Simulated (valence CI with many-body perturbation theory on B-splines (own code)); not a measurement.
**Fm51+: magnetic and hyperfine properties of the levels**

Calculated by relativistic CI+MBPT: three valence electrons over a frozen Dirac-Fock core [Kr] 4d10, a basis of 7 s, 7 p, 7 d, 7 f, 4 g, 2 h functions for each j, with the one-electron correlation potential Σ1 (screened to all orders), the two-electron term Σ2, the three-electron term Σ3, Breit, model QED; selected single and double excitations, second order for the rest, scaled by the run's own slope (own B-spline code, finite nucleus).

No measured spectrum was set against this ion. As an estimate, large intervals hold to a few tenths of a per cent, small ones and those within an open d or f shell to about a per cent. The list stops below the first excitations out of the core.

A/g_I is the dipole constant over the nuclear g factor μ/I (μ in nuclear magnetons, uniformly magnetised nucleus), B/Q the quadrupole constant per barn. Both hold the static response of the core; the bare values leave it out. Large factors of s and p1/2 electrons are usually good to 5 to 10 %; those of open d and f shells near neutrality can be off by tens of per cent, and small factors of p3/2, d and f electrons come from cancelling terms and can be off by a factor of two or in sign, in half-filled shells by more. B is blank for J = 1/2, where it vanishes, and for nearly pure S terms. Energies count from the lowest level.

Levels are named by their leading jj configuration (3d3/2^4 stands for four electrons in 3d with j = 3/2), which in mixed levels can hold well under half, so a name can repeat and another be missing. Letters in brackets count levels of one name in rising energy.

```
                     Level  E (cm⁻¹)      g  A/g_I (MHz)  A/g_I bare  B/Q (MHz/b)  B/Q bare
           (4f5/2^3) J=9/2         0  0.812        18400       18100         2080      1920
           (4f5/2^3) J=3/2     67189  0.799        18600       18200        -1080      -987
           (4f5/2^3) J=5/2    110530  0.801        18500       18100         1500      1390
(4f5/2^2 4f7/2) J=11/2 [a]    174690  0.975        13700       13900         6180      5550
 (4f5/2^2 4f7/2) J=9/2 [a]    209790  0.991        13700       14100        -5960     -5470
    (4f5/2^2 4f7/2) J=13/2    233310  1.000        13400       13800        20200     18300
 (4f5/2^2 4f7/2) J=5/2 [a]    235290  0.993        12900       13100       -12200    -11200
 (4f5/2^2 4f7/2) J=3/2 [a]    237790  1.264         6040        7320        -6920     -6440
 (4f5/2^2 4f7/2) J=7/2 [a]    238760  0.987        13700       14000       -14000    -12800
    (4f5/2^2 4f7/2) J=15/2    264940  1.017        13200       13600        34500     31200
 (4f5/2^2 4f7/2) J=7/2 [b]    269180  1.061        10900       11400         6360      5670
     (4f5/2^2 4f7/2) J=1/2    289310  0.231        39000       37100                       
 (4f5/2^2 4f7/2) J=5/2 [b]    289560  1.087        11000       11700        13400     12300
 (4f5/2^2 4f7/2) J=3/2 [b]    290410  1.042        12600       13200         4610      4290
(4f5/2^2 4f7/2) J=11/2 [b]    292230  1.035        12200       12700        13400     11900
 (4f5/2^2 4f7/2) J=9/2 [b]    315690  1.066        11300       11900        14700     13200
(4f5/2 4f7/2^2) J=13/2 [a]    377750  1.045        11200       11600        14100     12800
 (4f5/2^2 4f7/2) J=7/2 [c]    411390  1.204         7520        8570        20700     18800
 (4f5/2 4f7/2^2) J=9/2 [a]    412210  1.069        11300       11900        -9220     -8330
    (4f5/2 4f7/2^2) J=15/2    420530  1.073        10900       11500        25200     22800
(4f5/2 4f7/2^2) J=11/2 [a]    422920  1.090         9940       10500         2510      2090
 (4f5/2 4f7/2^2) J=7/2 [a]    427090  1.099        10300       11000        -4050     -3690
 (4f5/2 4f7/2^2) J=3/2 [a]    433890  1.281         3610        4700        -2440     -2140
 (4f5/2 4f7/2^2) J=5/2 [a]    454100  1.169         8000        8860       -14700    -13400
 (4f5/2 4f7/2^2) J=9/2 [b]    456830  1.094         9470        9980         9570      8640
     (4f5/2 4f7/2^2) J=1/2    471510  0.415        31000       29500                       
(4f5/2 4f7/2^2) J=11/2 [b]    471940  1.085        10900       11600         4150      3730
(4f5/2 4f7/2^2) J=13/2 [b]    478120  1.049        11700       12200        17600     16100
    (4f5/2 4f7/2^2) J=17/2    486120  1.051        11500       11900        46800     42600
 (4f5/2 4f7/2^2) J=3/2 [b]    490920  0.999        13200       13500        12100     10900
 (4f5/2 4f7/2^2) J=5/2 [b]    503480  0.976        14600       14900        -1000      -795
 (4f5/2 4f7/2^2) J=7/2 [b]    526560  1.145         6390        6880        33400     30400
 (4f5/2 4f7/2^2) J=9/2 [c]    544210  1.074        11500       12100         7640      7030
 (4f5/2 4f7/2^2) J=7/2 [c]    566380  1.055        12500       13100         8970      8180
          (4f7/2^3) J=15/2    595980  1.094         9370        9860        21600     19600
           (4f7/2^3) J=9/2    626480  1.112         9230        9830        -8500     -7620
 (4f5/2 4f7/2^2) J=5/2 [c]    635670  1.027        13800       14400        26600     24100
          (4f7/2^3) J=11/2    649620  1.118         9060        9690         4020      3670
           (4f7/2^3) J=3/2    652470  1.101         9200        9730       -14600    -13100
           (4f7/2^3) J=5/2    741440  0.977        12200       12200        28000     25300
```

Run time: the calculation behind this took 41 s on one thread of Intel Xeon at 2.3 GHz. The host was shared with other jobs.
